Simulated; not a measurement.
Reactions of GaH$_{3}$O$_{2}$, SMILES `[OH][GaH][OH]`.

Program: an electronic-structure code. Geometries: PBE0-D4/def2-TZVP. ΔE: electronic, gas phase. CCSD(T)/CBS is the MP2 limit (def2-TZVPP, def2-QZVPP) plus CCSD(T) − MP2 in def2-TZVPP, frozen cores. This one scheme is used for every species, atoms too. Functionals use def2-TZVPP. No spin–orbit coupling; open shells (•) take unrestricted orbitals. Spin–orbit coupling would lower the free atoms: a little for F. def2 core potentials past Kr. For Br, Ga, In, Se outer-core shells are correlated without core-valence functions, so the limit isn't a true one: a few kJ/mol of doubt a bond, and 10 to 20 or more in all where bonds break to atoms. Scalar relativity is left out up to krypton. One conformer a species, not always the lowest.

```tsv
reaction	PBE0-D4 (eV)	CCSD(T)/CBS(def2) (eV)
`[OH][GaH][OH]` + `[NH2][InH2]` → `[OH][GaH][NH][InH2]` + H₂O	0.09	0.01
`[OH][GaH][OH]` + HCl → `[OH][GaH][Cl]` + H₂O	-0.71	-0.65
`[OH][GaH][OH]` + NH₃ → `[NH2][GaH][OH]` + H₂O	0.23	0.20
`[OH][GaH][OH]` + HBr → `[OH][GaH][Br]` + H₂O	-0.83	-0.77
`[OH][GaH][OH]` + H–F → `[OH][GaH][F]` + H₂O	-0.27	-0.23
`[OH][GaH][OH]` + H₂S → `[OH][GaH][SH]` + H₂O	-0.39	-0.33
`[OH][GaH][OH]` + `C[O][GaH][CH3]` → `C[O][Ga]([OH])[OH]` + `[CH3][GaH2]`	0.29	0.29
`[OH][GaH][OH]` + H₂Se → `[OH][GaH][SeH]` + H₂O	-0.52	-0.47
`[OH][GaH][OH]` + F• → `[OH][Ga][OH]`• + H–F	-2.37	-2.36
`[OH][GaH][OH]` → `[OH][Ga][OH]`• + H•	3.53	3.81
```

Largest T1 diagnostic: 0.017, for `[OH][Ga][OH]`•.

Wall times of runs on species here (2 to 11 atoms): PBE0-D4/def2-TZVPP single point (20 runs), 0.15 to 4.9 s each; PBE0-D4/def2-TZVP vibrational analysis (19 runs), 0.8 s to 3 min each. They ran on 2 to 4 threads of various AMD EPYC and Arm Neoverse processors (where recorded). Some hosts were shared, so the times are rough. The program was a development build.
